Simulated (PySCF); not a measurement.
Isomers of C6H3Cl2F, one GFN2-xTB conformer each. Single-point energies are computed at CAM-B3LYP/def2-SVPD (PySCF, gas phase, no added dispersion term), electronic only.

```json
{"SMILES": "FCC#CC#CC(Cl)Cl", "GFN2-xTB relative energy (kJ/mol)": "42.9"}
{"SMILES": "C#C/C=C/C(Cl)=C(/F)Cl", "GFN2-xTB relative energy (kJ/mol)": "0.0"}
```

Conformers: `[CH:1]#[C:2]/[CH:3]=[CH:4]/[C:5]([Cl:6])=[C:7](/[F:8])[Cl:9]` with C3–C4–C5–Cl6 0°.

**Question.** What does CAM-B3LYP/def2-SVPD give for the same structures?

**Answer.** 
```tsv
SMILES	CAM-B3LYP/def2-SVPD E (Eh)	CAM-B3LYP/def2-SVPD (kJ/mol)	GFN2-xTB (kJ/mol)	point group
C#C/C=C/C(Cl)=C(/F)Cl	-1249.93231	0.0	0.0	Cs
FCC#CC#CC(Cl)Cl	-1249.90435	73.4	42.9	Cs
```

Both levels put the same isomer lowest. As drawn, the lower has a C=C bond outside aromatic rings, which the higher lacks.

**Question.** Which frontier levels, dipoles and rotational constants go with these structures?

**Answer.** 
| SMILES | HOMO (eV, CAM-B3LYP/def2-SVPD) | LUMO (eV) | dipole (D) | A, B, C (MHz) |
| --- | --- | --- | --- | --- |
| C#C/C=C/C(Cl)=C(/F)Cl | -8.01 | -1.10 | 1.48 | 1605, 682.3, 478.7 |
| FCC#CC#CC(Cl)Cl | -9.01 | -0.85 | 1.14 | 2847, 318.6, 295.1 |

Run times: of two timed runs behind this (TDDFT CAM-B3LYP/def2-SVPD; inputs of 12 atoms), the shorter took 1.7 min of wall time and the longer 2.3 min, on one thread of Intel Xeon at 2.5 GHz (where recorded). Some hosts were shared with other jobs.
